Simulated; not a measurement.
`C[CH2][In]([F])[Cl]` + H₂Se → `[F][In]([Cl])[SeH]` + `CC` at 600 K and 1 bar (ligand exchange at the In–C bond).

Computed with an electronic-structure code on PBE0-D4/def2-TZVP structures; ΔE is electronic, products minus reactants. CCSD(T)/CBS is the MP2 limit (def2-TZVPP, def2-QZVPP) plus CCSD(T) − MP2 in def2-TZVPP, frozen cores. This one scheme is used for every species. def2 core potentials past Kr. For In, Se outer-core shells are correlated without core-valence functions, which leaves a few kJ/mol of doubt a bond. Scalar relativity is left out up to krypton. Each species was taken in one conformer, which may not be the lowest.

| species | CCSD(T)/CBS energy (Eh) | H − E (kJ/mol) | S (J/(mol·K)) |
| --- | --- | --- | --- |
| `C[CH2][In]([F])[Cl]` | -828.58684 | 240.6 | 486.9 |
| H₂Se | -2401.89790 | 57.0 | 244.8 |
| `[F][In]([Cl])[SeH]` | -3150.81023 | 76.9 | 434.1 |
| `CC` | -79.71954 | 228.8 | 274.9 |

H − E and S are ideal-gas, rigid-rotor, harmonic terms from PBE0-D4/def2-TZVP, for one conformer and one mirror image of each species. 1 Eh = 2625.50 kJ/mol, R = 8.31446 J/(mol·K).

Q: By hand: ΔE, ΔH, ΔS and ΔG.

A: ΔE = (-3150.81023) + (-79.71954) − (-828.58684) − (-2401.89790) = -0.04503 Eh = -118.2 kJ/mol. Δ(H − E) = 76.9 + 228.8 − 240.6 − 57.0 = 8.1, so ΔH = -110.1 kJ/mol. ΔS = 434.1 + 274.9 − 486.9 − 244.8 = -22.7 J/(mol·K). ΔG = -110.1 − 600 × (-22.7)/1000 = -96.5 kJ/mol.

Q: By hand: the equilibrium constant, and the temperature at which ΔG would vanish if ΔH and ΔS stayed fixed.

A: log₁₀ K = −ΔG/(RT ln 10) = 8.4. ΔG = 0 at ΔH/ΔS = 4850 K, far beyond where these terms or the molecules hold.

ΔH outweighs TΔS. A doubt of 5 kJ/mol in ΔE shifts log₁₀ K by 0.4 here. Other conformers and mirror images would add mixing entropy, several J/(mol·K) or more a flexible species. Modes under 60 cm⁻¹, often nearly free rotors, make the harmonic entropy too high. These are equilibria of isolated gas molecules and say nothing of rates. Largest T1 diagnostic: 0.013 (customary marks: 0.02 for closed shells, 0.045 for open ones).

Wall-clock times of runs on species here (3 to 10 atoms): PBE0-D4/def2-TZVPP single point (4 runs), 0.56 to 3.9 s each on 2 to 4 threads; PBE0-D4/def2-TZVP relaxation (4 runs), 2.7 to 91 s each on 2 to 4 threads; MP2/def2-QZVPP single point (2 runs), 9 to 25 s each on 4 threads; CCSD(T)/def2-TZVPP single point (4 runs), 1.4 s to 5.2 min each on 2 to 4 threads; PBE0-D4/def2-TZVP vibrational analysis (4 runs), 4.5 s to 3.2 min each on 2 to 4 threads; CCSD(T)/def2-QZVPP single point (2 runs), 7.5 s to 4.8 min each on 2 threads. They ran on AMD EPYC 7R13 or Arm Neoverse V2 (where recorded). Some hosts were shared, so the times are rough. The program was a development build.
